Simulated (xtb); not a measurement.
xtb input:

```bash
xtb mol.xyz --gfn 2 --sp --chrg 1 --uhf 1
```
mol.xyz:
```
3

F     -1.06983530    -0.20220814     0.03222829
C     -0.02402531     0.42395307    -0.00257683
F      1.08585217    -0.08042724    -0.03051041
```

**Question.** What final total energy does it print?

**Answer.** -10.85890 Eh (GFN2-xTB).
